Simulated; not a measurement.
Problem. Ts31+, configuration [Xe] 4f14 5d10 5f(5/2: 6, 7/2: 1) 6s1 (not the ground configuration). Calculated with a radial shooting solver on a logarithmic mesh with Libxc functionals: Dirac Kohn-Sham, relativistic LDA (MacDonald-Vosko exchange, VWN5 correlation), spin-unpolarised, spherical densities, finite nucleus; Fermi nuclear charge, rms radius 6.13 fm (estimated from 0.836 A^(1/3) + 0.57 fm).

Spin-orbit splittings of the eigenvalues, e(l+1/2) - e(l-1/2), with zeta = 2 splitting/(2l+1) and mean radii in bohr:

shell  occ.  splitting (eV)  zeta (eV)  <r> j=l-1/2  <r> j=l+1/2
2p        6           13720       9150      0.02827      0.04253
3p        6            3355       2236      0.09083       0.1162
3d       10           543.2      217.3      0.09868       0.1054
4p        6           978.0      652.0       0.2065       0.2519
4d       10           151.5      60.60       0.2423       0.2539
4f       14           45.78      13.08       0.2320       0.2373
5p        6           306.4      204.3       0.4129       0.4911
5d       10               ?          ?       0.5051       0.5247
5f        7           12.03      3.436       0.5494       0.5582

Estimate the 5d splitting.

Solution. 45.13 eV (zeta = 18.05 eV).

Run time: the run behind this took 0.22 s of wall time on one thread (processor not recorded).
